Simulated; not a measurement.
The structure below was handed to an optimiser as a first guess. Al2H4O5 (intended: SMILES [OH][Al]([OH])[O][Al]([OH])[OH]), H9 moved onto O6.

```xyz
11

O     -3.4863     0.0296    -0.4173
Al    -1.8317    -0.7854    -0.4747
O     -1.8444    -2.6010    -0.8163
O     -0.5993    -0.2001     0.7682
Al     0.9999     0.2087    -0.0602
O      2.4884    -0.6735     0.5211
O      1.2125     1.9924    -0.4959
H     -3.3781     0.9864    -0.6525
H      2.3806    -0.2346     1.4355
H      2.9366    -1.2043    -0.1788
H      1.1218     2.4817     0.3709
```
Charge 0, spin multiplicity 1.

Task: Where does a relaxation with PBE0/def2-TZVP, restricted as run take it?

Result: After 27 energy evaluations the energy has fallen by 185.2 kcal/mol and it rearranges. Against the start: Newly counted as bonds: O3–Al5 (4.07 → 1.77 Å). The end point (C1): minimum.

Final geometry:
```xyz
11

O     -3.2986    -0.7364    -0.5453
Al    -1.7085    -0.2317    -0.3088
O     -0.2522    -0.6384    -1.1284
O     -0.9432     0.8186     0.8218
Al     0.5580     0.4562    -0.0022
O      1.7128    -0.8998     0.7893
O      1.8990     1.4938    -0.2239
H     -4.0271    -0.4309    -0.0081
H      2.6224    -0.5821     0.7074
H      1.6064    -1.6877     0.2388
H      1.8311     2.4383    -0.3406
```

Another start of this set ends 15.0 kcal/mol lower at this level (the intended structure, SMILES [OH][Al]([OH])[O][Al]([OH])[OH]; Cs). Bonds are judged by distance (1.2 times the sum of covalent radii, 1.32 for bridging hydrogen, 1.5 where pieces are held stiffly; atoms across a flat four-ring of two O, N, S or halogen bridges, and doubly bridged s-block atoms, are not joined).
